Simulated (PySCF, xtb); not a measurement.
C3H2F4, SMILES C=C(F)C(F)(F)F.

Harmonic wavenumbers (cm⁻¹) from GFN2-xTB (xtb) at its own minimum, in rising order: 27, 201, 207, 338, 381, 441, 518, 561, 617, 724, 749, 906, 934, 1067, 1083, 1092, 1251, 1353, 1723, 3132, 3174.

Question: What does B3LYP-D3(BJ)/def2-SVP run with PySCF 2.14.0 give at its own minimum? (An estimate is asked for; the answer gives what the named calculation found.)

Answer: 63, 234, 236, 368, 421, 501, 579, 620, 684, 754, 802, 917, 958, 1181, 1211, 1241, 1385, 1415, 1770, 3182, 3293. Paired by order, the mean absolute difference is 64 cm⁻¹ and the zero-point energies are 29.3 and 31.2 kcal/mol.
